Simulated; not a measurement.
`CCSC(C)C` + `BO` → `BOC(C)C` + `CCS`  (substitution at a C–S bond)

Program: an electronic-structure code. Geometries: PBE0-D4/def2-TZVP. ΔE: electronic, gas phase. CCSD(T)/CBS adds triple-zeta CCSD(T) − MP2 to the extrapolated MP2 energy (def2 sets, frozen cores). This one scheme is used for every species. Functionals use def2-TZVPP. Each species was taken in one conformer, which may not be the lowest.

```csv
level,ΔE (kJ/mol),difference from CCSD(T)/CBS
revPBE-D4,25.3,2.1
BLYP-D4,16.5,-6.7
r2SCAN-D4,17.4,-5.8
CAM-B3LYP-D4,11.6,-11.6
ωB97M-V,18.7,-4.5
PBE-QIDH,22.5,-0.7
PBE,15.0,-8.2
r2SCANh,16.2,-7.0
LC-ωPBE,15.1,-8.1
HF/def2-SVP,-4.2,-27.4
CCSD(T)/CBS,23.2,0
```

Largest T1 diagnostic among the species: 0.014.

Leaving LDA and LC-ωPBE aside and taking each functional with its dispersion term where it has one, the values spread over 13.7 kJ/mol, from CAM-B3LYP-D4 to revPBE-D4. The D4 term adds +9.1 kJ/mol with B3LYP and +5.2 kJ/mol with PBE0; it sums over pairs of atoms, weighted by their polarisabilities, and B3LYP, whose exchange is more repulsive, gets the larger term.

B3LYP here is the variant with VWN-RPA as its local correlation; programs differ in this.

CCSD(T)/CBS has its own doubt, a few kJ/mol and more with outer-core shells, so smaller differences from it don't rank the levels.

Wall times of runs on species here: PBE0-D4/def2-TZVP vibrational analysis (3 runs), 13 s to 2.8 min each. They ran on 2 to 4 threads of Intel Xeon Platinum 8259CL (where recorded). Some shared hosts; development build.
